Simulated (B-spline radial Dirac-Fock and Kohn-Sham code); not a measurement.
Photoemission from Es at 5960 eV, detector at θ = 60°, φ = 180°

System: neutral einsteinium, configuration 1s2 2s2 2p6 3s2 3p6 3d10 4s2 4p6 4d10 4f14 5s2 5p6 5d10 5f11 6s2 6p6 7s2. Model: Dirac-Hartree-Slater photoionisation with a Latter tail; cross sections with all multipoles, angular parameters from the dipole term and its interference with E2. Program: a radial finite-basis atomic code. Thresholds are orbital energies of the model. For linearly polarised light dσ/dΩ = σ/(4π) [1 + β P₂(cos θ) + (δ + γ cos²θ) sin θ cos φ], with θ from the polarisation vector and φ the angle between the beam and the projection of the electron momentum on the plane normal to the polarisation. The dipole factor is 1 + βP₂ and the non-dipole term is the rest of the bracket. Open shells are filled statistically over j.

| subshell | threshold (eV) | σ (kb) | β | γ | δ | dipole factor | non-dipole term | dσ/dΩ (kb/sr) |
| --- | --- | --- | --- | --- | --- | --- | --- | --- |
| 3p3/2 | 5246.7 | 47.7 | 0.94 | 0.35 | 0.099 | 0.882 | -0.162 | 2.73 |
| 3d3/2 | 4625.0 | 72.2 | 0.86 | -0.36 | 0.011 | 0.892 | +0.068 | 5.52 |
| 3d5/2 | 4368.5 | 95.3 | 1.07 | -0.27 | 0.021 | 0.866 | +0.041 | 6.88 |
| 4s | 1856.5 | 4.29 | 1.66 | 0.61 | -0.006 | 0.792 | -0.127 | 0.227 |
| 4p1/2 | 1674.0 | 5.61 | 1.65 | 0.14 | -0.016 | 0.794 | -0.016 | 0.347 |
| 4p3/2 | 1315.6 | 13.4 | 1.63 | -0.05 | 0.006 | 0.797 | +0.006 | 0.854 |
| 4d3/2 | 1023.6 | 13.5 | 1.39 | 0.20 | 0.064 | 0.826 | -0.100 | 0.780 |
| 4d5/2 | 959.2 | 17.8 | 1.37 | 0.33 | 0.056 | 0.829 | -0.119 | 1.01 |
| 4f5/2 | 573.1 | 5.65 | 1.03 | 0.97 | 0.213 | 0.871 | -0.393 | 0.215 |
| 4f7/2 | 555.1 | 6.85 | 0.99 | 1.00 | 0.216 | 0.876 | -0.404 | 0.257 |
| 5s | 428.4 | 1.30 | 1.69 | 0.39 | -0.007 | 0.789 | -0.078 | 0.0737 |
| 5p1/2 | 352.6 | 1.58 | 1.72 | 0.04 | -0.017 | 0.786 | +0.005 | 0.0994 |
| 5p3/2 | 259.9 | 3.48 | 1.69 | -0.05 | 0.008 | 0.789 | +0.005 | 0.220 |
| 5d3/2 | 147.6 | 2.82 | 1.45 | 0.30 | 0.062 | 0.819 | -0.119 | 0.157 |
| 5d5/2 | 133.8 | 3.67 | 1.39 | 0.42 | 0.055 | 0.826 | -0.138 | 0.201 |
| 5f5/2 | 10.83 | 0.526 | 1.03 | 0.99 | 0.204 | 0.871 | -0.392 | 0.0200 |
| 5f7/2 | 8.85 | 0.617 | 0.99 | 1.03 | 0.208 | 0.876 | -0.403 | 0.0233 |
| 6s | 62.30 | 0.269 | 1.70 | 0.34 | -0.008 | 0.788 | -0.068 | 0.0154 |
| 6p1/2 | 39.46 | 0.272 | 1.73 | 0.03 | -0.016 | 0.784 | +0.008 | 0.0172 |
| 6p3/2 | 24.83 | 0.506 | 1.70 | -0.05 | 0.009 | 0.787 | +0.004 | 0.0319 |
| 7s | 5.56 | 0.0205 | 1.70 | 0.34 | -0.008 | 0.788 | -0.066 | 0.00118 |

Values without a named source are computed, but for edge energies of neutral atoms, which are taken from tables.
